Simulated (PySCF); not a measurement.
Molfile (atoms numbered from 1):
```
C7H14
     RDKit          3D

 21 20  0  0  0  0  0  0  0  0999 V2000
   -1.7610    1.8828   -0.0514 C   0  0  0  0  0  0  0  0  0  0  0  0
   -1.6519    0.4280   -0.4000 C   0  0  0  0  0  0  0  0  0  0  0  0
   -0.5931   -0.3495   -0.2006 C   0  0  0  0  0  0  0  0  0  0  0  0
   -0.6184   -1.7967   -0.5977 C   0  0  0  0  0  0  0  0  0  0  0  0
    0.6912    0.1736    0.4021 C   0  0  0  0  0  0  0  0  0  0  0  0
    1.3070   -0.7981    1.4091 C   0  0  0  0  0  0  0  0  0  0  0  0
    1.6959    0.4933   -0.7099 C   0  0  0  0  0  0  0  0  0  0  0  0
   -1.6710    2.0342    1.0248 H   0  0  0  0  0  0  0  0  0  0  0  0
   -0.9781    2.4650   -0.5360 H   0  0  0  0  0  0  0  0  0  0  0  0
   -2.7230    2.2767   -0.3684 H   0  0  0  0  0  0  0  0  0  0  0  0
   -2.5348   -0.0054   -0.8519 H   0  0  0  0  0  0  0  0  0  0  0  0
    0.2723   -2.0582   -1.1657 H   0  0  0  0  0  0  0  0  0  0  0  0
   -1.4933   -2.0123   -1.2060 H   0  0  0  0  0  0  0  0  0  0  0  0
   -0.6524   -2.4344    0.2850 H   0  0  0  0  0  0  0  0  0  0  0  0
    0.4684    1.1045    0.9318 H   0  0  0  0  0  0  0  0  0  0  0  0
    1.6443   -1.7089    0.9214 H   0  0  0  0  0  0  0  0  0  0  0  0
    0.5840   -1.0605    2.1783 H   0  0  0  0  0  0  0  0  0  0  0  0
    2.1657   -0.3351    1.8914 H   0  0  0  0  0  0  0  0  0  0  0  0
    1.2652    1.1942   -1.4213 H   0  0  0  0  0  0  0  0  0  0  0  0
    2.5973    0.9337   -0.2891 H   0  0  0  0  0  0  0  0  0  0  0  0
    1.9769   -0.4099   -1.2465 H   0  0  0  0  0  0  0  0  0  0  0  0
  1  2  1  0
  2  3  2  0
  3  4  1  0
  3  5  1  0
  5  6  1  0
  5  7  1  0
  1  8  1  0
  1  9  1  0
  1 10  1  0
  2 11  1  0
  4 12  1  0
  4 13  1  0
  4 14  1  0
  5 15  1  0
  6 16  1  0
  6 17  1  0
  6 18  1  0
  7 19  1  0
  7 20  1  0
  7 21  1  0
M  END
```

Calculated, not measured (PySCF 2.14.0 with density-fitted response routines): geometry: GFN2-xTB, PBE0/pcSseg-1 with gauge-including orbitals. Non-relativistic Hamiltonian, one conformer, in vacuum, fast rotation and ring inversion assumed for equivalent nuclei.

Problem. List the cross peaks expected in HSQC, COSY and HMBC spectra.

Solution. 

HSQC (one-bond C–H):
```
                            δH            δC
                    5.56 (H11)    124.4 (C2)
                    2.64 (H15)     32.7 (C5)
              1.74 (H8/H9/H10)     14.3 (C1)
            1.70 (H12/H13/H14)     20.9 (C4)
1.00 (H16/H17/H18/H19/H20/H21)  22.0 (C6/C7)
```

COSY cross peaks (H two or three bonds apart, from the bond graph; peaks can be absent where the dihedral angle is near 90°):
```
        δH                              δH
5.56 (H11)                1.74 (H8/H9/H10)
2.64 (H15)  1.00 (H16/H17/H18/H19/H20/H21)
```

HMBC (two and three bonds, from the bond graph; two-bond peaks within aromatic rings are usually weak or absent):
```
                            δH                                               δC
                    5.56 (H11)      151.8 (C3), 32.7 (C5), 20.9 (C4), 14.3 (C1)
                    2.64 (H15)  151.8 (C3), 124.4 (C2), 22.0 (C6/C7), 20.9 (C4)
              1.74 (H8/H9/H10)                           151.8 (C3), 124.4 (C2)
            1.70 (H12/H13/H14)                151.8 (C3), 124.4 (C2), 32.7 (C5)
1.00 (H16/H17/H18/H19/H20/H21)              151.8 (C3), 32.7 (C5), 22.0 (C6/C7)
```

Shifts are taken against calculated references (same method and geometry level): TMS for 1H and 13C.

Short H···H contacts in this conformer between protons four or more bonds apart (candidates for NOE cross peaks, intensity ∝ r⁻⁶): H11···H13 2.29 Å, H8···H15 2.33 Å, H12···H21 2.37 Å, H9···H19 2.73 Å.

Shifts are as computed. Against solution values, carbons near 30 ppm lie about +3 ppm off and those near 130 ppm about +5 ppm (rms about the fit 2.1 ppm; single classes can miss by 10 ppm). Of 1328 compounds with measured shifts, 309 miss one by over three times the rms of a fit or turn the order of signals round; such compounds aren't used in these exercises. Signals without a measured value on file couldn't be tested in this way; 1H shifts scatter by 0.2 ppm about their fit, and single ones miss by 0.5 ppm.

Run time: the PBE0/pcSseg-1 NMR shielding run behind this (21 atoms in its input) needed 23 s of wall time on one thread of Arm Neoverse V2, with a peak memory of 0.86 GiB. The host was shared with other jobs, which can slow a run.
